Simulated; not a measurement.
CH6OSSi, SMILES `O[SiH2]CS`. Charge 0, multiplicity 1.

```xyz
10

O    -0.6702    0.6827   -1.6963
Si   -0.3066   -0.6166   -0.7584
C     0.8887   -0.1011    0.5920
S     0.1656    1.2899    1.5132
H    -0.8451    1.4890   -1.2018
H     0.2740   -1.6389   -1.6633
H    -1.5124   -1.1710   -0.0785
H     1.8032    0.2982    0.1454
H     1.1755   -0.9065    1.2709
H    -0.9726    0.6743    1.8768
```

Task: What are the harmonic wavenumbers in cm⁻¹ at PBE0-D4/def2-TZVP (finite differences of forces, unscaled)? (Estimate.)

Result: the program gave: 97, 164, 228, 273, 384, 534, 655, 698, 737, 772, 848, 901, 922, 947, 971, 1125, 1174, 1418, 2194, 2239, 2695, 3074, 3132, 3864.

Task: Is this a minimum?

Result: Yes, all 24 modes are real.

Task: Give the ideal-gas thermochemistry at 298.15 K and 1 bar (rigid rotor, harmonic oscillator; point group C1, symmetry number 1).

Result: Zero-point energy 179.7 kJ/mol; H(298) − E = 199.1 kJ/mol; entropy 330.2 J/(mol·K), of which translation 165.5, rotation 110.2, vibration 54.5; G(298) − E = 100.6 kJ/mol. Modes under 100 cm⁻¹ are hindered rotations or soft bends, so the harmonic entropy is rough.

Task: Rotational constants (cm⁻¹)?

Result: 0.2811, 0.08509, 0.07232.

Wall times of runs on this molecule (10 atoms): PBE0-D4/def2-TZVP relaxation, 37 s; PBE0-D4/def2-TZVP vibrational analysis, 2.3 min. They ran on 2 threads of AMD EPYC 7B13. The hosts were shared, and the program was a development build.
